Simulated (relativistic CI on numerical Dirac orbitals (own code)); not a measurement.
# Forbidden lines of Mc LVII

Calculated at this level of theory: Dirac-Coulomb-Breit CI, KLI orbitals optimised for each configuration, a model potential for QED, unscaled Slater integrals (own radial code, finite nucleus).

CI space (outside the closed core [Ar] 3d10): 4s²4p⁶4d¹⁰4f¹³, 4s²4p⁶4d⁹4f¹⁴, 4s²4p⁶4d¹⁰4f¹²5s, 4s²4p⁶4d¹⁰4f¹¹5s², 4s²4p⁵4d¹⁰4f¹⁴, 4s²4p⁶4d¹⁰4f¹²5p, 4s²4p⁶4d¹⁰4f¹¹5s5p, 4s²4p⁶4d⁹4f¹³5s, 4s²4p⁶4d⁹4f¹²5s², 4s²4p⁶4d¹⁰4f¹²5d, 4s²4p⁶4d⁸4f¹⁴5s, 4s²4p⁶4d¹⁰4f¹¹5s5d, 4s4p⁶4d¹⁰4f¹⁴, 4s²4p⁶4d⁹4f¹³5p, 4s²4p⁶4d¹⁰4f¹²5f, 4s²4p⁶4d⁸4f¹⁴5p. Levels of other configurations are missing.

```csv
λ vac (nm),Lower,Upper,Type,A (s⁻¹),E lower (10³ cm⁻¹),E upper (10³ cm⁻¹)
2.0013,4s²4p⁶4d¹⁰4f¹²5s ⁴H13/2 [3],4s²4p⁶4d¹⁰4f¹¹5s5p ⁶I13/2 [185],E2,3.51e+07,3654.6,8651.4
2.0092,4s²4p⁶4d¹⁰4f¹²5s ²H11/2 [4],4s²4p⁶4d¹⁰4f¹¹5s5p ⁶I13/2 [185],E2,2.17e+07,3674.3,8651.4
21.751,4s²4p⁶4d¹⁰4f¹²5s ⁴H13/2 [3],4s²4p⁶4d¹⁰4f¹²5s ²I13/2 [18],M1,2.21e+05,3654.6,4114.4
22.620,4s²4p⁶4d¹⁰4f¹²5s ⁴P3/2 [20],4s²4p⁶4d¹⁰4f¹²5s ²S1/2 [27],M1,1.31e+06,4143.1,4585.1
22.626,4s²4p⁶4d¹⁰4f¹²5s ²H11/2 [4],4s²4p⁶4d¹⁰4f¹²5s ²I11/2 [19],M1,2.08e+05,3674.3,4116.3
24.101,4s²4p⁶4d¹⁰4f¹¹5s² ²K°15/2 [88],4s²4p⁶4d¹⁰4f¹¹5s² ²L°15/2 [137],M1,4.82e+05,7864.3,8279.2
24.916,4s²4p⁶4d¹⁰4f¹²5s ²D3/2 [8],4s²4p⁶4d¹⁰4f¹²5s ²P1/2 [21],M1,4.19e+05,3755.1,4156.4
25.349,4s²4p⁶4d¹⁰4f¹²5s ⁴F5/2 [14],4s²4p⁶4d¹⁰4f¹²5s ⁴F3/2 [24],M1,1.05e+06,4044.0,4438.5
25.455,4s²4p⁶4d¹⁰4f¹²5s ²D5/2 [7],4s²4p⁶4d¹⁰4f¹²5s ⁴P3/2 [20],M1,4.32e+05,3750.2,4143.1
26.271,4s²4p⁶4d¹⁰4f¹¹5s² ²K°15/2 [88],4s²4p⁶4d¹⁰4f¹¹5s² ²K°13/2 [133],M1,5.01e+05,7864.3,8245.0
26.549,4s²4p⁶4d¹⁰4f¹²5s ⁴H11/2 [10],4s²4p⁶4d¹⁰4f¹²5s ²H9/2 [23],M1,1.15e+06,4011.1,4387.8
26.912,4s²4p⁶4d¹⁰4f¹²5s ⁴F9/2 [5],4s²4p⁶4d¹⁰4f¹²5s ²F7/2 [15],M1,5.06e+05,3675.8,4047.4
27.007,4s²4p⁶4d¹⁰4f¹¹5s² ²H°11/2 [64],4s²4p⁶4d¹⁰4f¹¹5s² ⁴G°9/2 [95],M1,7.64e+05,7524.3,7894.6
27.526,4s²4p⁶4d¹⁰4f¹²5s ⁴H9/2 [11],4s²4p⁶4d¹⁰4f¹²5s ⁴H7/2 [22],M1,1.08e+06,4011.6,4374.9
27.594,4s²4p⁶4d¹⁰4f¹²5s ²H11/2 [4],4s²4p⁶4d¹⁰4f¹²5s ²G9/2 [13],M1,9.94e+04,3674.3,4036.7
27.709,4s²4p⁶4d¹⁰4f¹²5s ⁴F9/2 [5],4s²4p⁶4d¹⁰4f¹²5s ²G9/2 [13],M1,4.09e+05,3675.8,4036.7
27.718,4s²4p⁶4d¹⁰4f¹¹5s² ²G°9/2 [62],4s²4p⁶4d¹⁰4f¹¹5s² ⁴F°7/2 [87],M1,8.94e+05,7501.4,7862.2
27.871,4s²4p⁶4d¹⁰4f¹²5s ²F7/2 [6],4s²4p⁶4d¹⁰4f¹²5s ²F7/2 [15],M1,1.10e+05,3688.6,4047.4
28.021,4s²4p⁶4d¹⁰4f¹³ ²F°7/2 [1],4s²4p⁶4d¹⁰4f¹³ ²F°5/2 [2],M1,6.92e+05,0.0,356.9
28.052,4s²4p⁶4d¹⁰4f¹²5s ⁴H13/2 [3],4s²4p⁶4d¹⁰4f¹²5s ⁴H11/2 [10],M1,1.02e+06,3654.6,4011.1
28.135,4s²4p⁶4d¹⁰4f¹²5s ²F7/2 [6],4s²4p⁶4d¹⁰4f¹²5s ⁴F5/2 [14],M1,6.97e+05,3688.6,4044.0
28.166,4s²4p⁶4d¹⁰4f¹²5s ⁴F9/2 [5],4s²4p⁶4d¹⁰4f¹²5s ⁴F7/2 [12],M1,2.22e+05,3675.8,4030.8
28.403,4s²4p⁶4d¹⁰4f¹²5s ²D5/2 [7],4s²4p⁶4d¹⁰4f¹²5s ⁴P5/2 [16],M1,5.64e+05,3750.2,4102.3
28.438,4s²4p⁶4d¹⁰4f¹²5s ²D3/2 [8],4s²4p⁶4d¹⁰4f¹²5s ⁴F3/2 [17],M1,5.72e+05,3755.1,4106.7
28.483,4s²4p⁶4d¹⁰4f¹²5s ²G9/2 [13],4s²4p⁶4d¹⁰4f¹²5s ²H9/2 [23],M1,2.90e+05,4036.7,4387.8
29.045,4s²4p⁶4d¹⁰4f¹¹5s² ²L°17/2 [104],4s²4p⁶4d¹⁰4f¹¹5s² ²L°15/2 [137],M1,4.22e+05,7934.9,8279.2
29.066,4s²4p⁶4d¹⁰4f¹²5s ⁴F7/2 [12],4s²4p⁶4d¹⁰4f¹²5s ⁴H7/2 [22],M1,1.63e+05,4030.8,4374.9
29.219,4s²4p⁶4d¹⁰4f¹²5s ²F7/2 [6],4s²4p⁶4d¹⁰4f¹²5s ⁴F7/2 [12],M1,3.28e+05,3688.6,4030.8
29.648,4s²4p⁶4d¹⁰4f¹²5s ²H11/2 [4],4s²4p⁶4d¹⁰4f¹²5s ⁴H9/2 [11],M1,8.95e+05,3674.3,4011.6
30.143,4s²4p⁶4d¹⁰4f¹²5s ⁴F3/2 [17],4s²4p⁶4d¹⁰4f¹²5s ⁴F3/2 [24],M1,4.01e+05,4106.7,4438.5
```

Terms are leading LS components. Brackets give the number of a level in order of energy, since labels repeat. The list gives strong lines, with weight on those to low levels, among the lowest 200 of 1940 levels, so that lines to higher ones, which can be the strongest, are missing. Levels whose partners in the same complex of configurations lie outside the list can be far off, and so can their lines. Rates are taken at the computed energies, electric ones in the length gauge.

At this charge energies of transitions that change n are usually good to better than 1 %, and those within a shell (Δn = 0) to a few per cent.

LS names give the leading component of a level, which can be under half, so a name can repeat, a term be missing and a line seem to break the LS rules.

Time and hardware: the run behind this took 2.1 s of wall time on one thread (processor not recorded).
